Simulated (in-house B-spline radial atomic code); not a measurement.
Radial electron density of Rf2+, [Rn] 5f13 7s2 9d1. Computed with a radial B-spline atomic code at the basis-set limit: Dirac-Hartree-Fock, average of configuration, Fermi nucleus of rms radius 5.95324 fm.

Columns: r (bohr), 4πr²n(r) (electrons per bohr), bar.

```
0.000192    5.404 #
0.000251    7.975 ##
0.000328    11.55 ##
0.000428    16.43 ####
0.000558    23.03 #####
0.000729    31.93 #######
0.000951    43.54 #########
 0.00124    58.35 #############
 0.00162    76.77 #################
 0.00212    98.57 #####################
 0.00276      122 ##########################
  0.0036    145.2 ###############################
  0.0047    164.2 ####################################
 0.00614    174.6 ######################################
 0.00801    173.3 ######################################
  0.0105    162.2 ###################################
  0.0137    151.2 #################################
  0.0178      154 #################################
  0.0233    176.8 ######################################
  0.0304    202.8 ############################################
  0.0396    203.4 ############################################
  0.0517    178.3 #######################################
  0.0675    172.7 #####################################
  0.0881    201.2 ############################################
   0.115    196.9 ###########################################
    0.15    148.1 ################################
   0.196    144.4 ###############################
   0.256    155.4 ##################################
   0.334    102.5 ######################
   0.436    60.72 #############
   0.569    58.65 #############
   0.743    46.55 ##########
    0.97    28.67 ######
    1.27    15.54 ###
    1.65    6.763 #
    2.16    2.558 #
    2.81    1.187 
    3.67   0.4441 
     4.8  0.08458 
    6.26 0.008273 
    8.17   0.0541 
    10.7 0.002811 
    13.9  0.07526 
    18.2  0.08882 
    23.7  0.01187 
      31 0.0001787 
    40.4 2.283e-07 
    52.7 1.216e-11
```

On this grid the curve has 6 maxima, near 0.00614, 0.0396, 0.0881, 0.256, 8.17, 18.2 bohr.

The 5f7/2 radial function P(r) = rR(r), positive near the nucleus, with its small component Q(r) (sign convention: Q ≈ (P' + κP/r)/2c):

| r (bohr) | P | Q |
| --- | --- | --- |
| 0.0178 | 0.002182 | -0.0001957 |
| 0.0304 | 0.01328 | -0.001152 |
| 0.0517 | 0.06592 | -0.005471 |
| 0.0881 | 0.2433 | -0.01912 |
| 0.15 | 0.5495 | -0.04127 |
| 0.256 | 0.4758 | -0.04147 |
| 0.436 | -0.4857 | -0.001633 |
| 0.743 | -1.15 | 0.0225 |
| 1.27 | -0.6949 | 0.01157 |
| 2.16 | -0.1692 | 0.00218 |
| 3.67 | -0.01224 | 0.0001284 |

The calculation behind this took 1.9 s of wall time on one thread (processor not recorded).
